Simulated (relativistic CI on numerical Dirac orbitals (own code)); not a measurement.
Radial Dirac CI calculation of Es XL.

Command:

```sh
python run_levels.py task.json out
```

Input:

```
atom Es  Z=99  charge=39  electrons=60
nucleus A=252  rms_radius_fm=5.8505
hamiltonian dirac-coulomb  breit=on  qed=on  c_scale=1
orbitals kli  potential=per-configuration
slater_scale 1
correlation none
mixing on
grid step=0.0125 r_max=3.7
scf mixing=0.4 start=green max_iterations=150 tolerance=2e-08 node_fill=0.05
configurations
  [Kr] 4d10 4f14
end
```

Output:

```
SCF 1: [Kr] 4d10 4f14
 iter      energy (Ha)   residual   last orbital (Ha)
    1    -32586.527252   9.58e+00   -139.82256
    2    -33022.973935   4.99e+00   -100.60442
    3    -33166.498975   5.54e-01    -67.01546
    4    -33169.532336   3.73e-01    -69.63193
    5    -33170.211380   2.89e-02    -67.37097
    6    -33170.213405   1.47e-03    -67.21954
    7    -33170.213687   2.32e-04    -67.20383
    8    -33170.213718   2.70e-05    -67.20523
    9    -33170.213727   9.13e-06    -67.20538
   10    -33170.213725   1.87e-07    -67.20532
   11    -33170.213725   7.53e-09    -67.20532
orbital energies (Ha): 3d5/2 -207.6964  4s -115.0812  4p1/2 -108.3213  4p3/2 -94.9461  4d3/2 -84.2849  4d5/2 -81.8362  4f5/2 -67.9065  4f7/2 -67.2053
configuration averages (Ha): Dirac-Coulomb, Breit, QED
  4f14                        -33170.213725   48.672707   35.125501
levels: no., configuration, term, J, E (cm-1), weight
   1 4f14                   1S   0                0.0  1.00
lowest total energy -33086.415517 Ha
end: converged
```
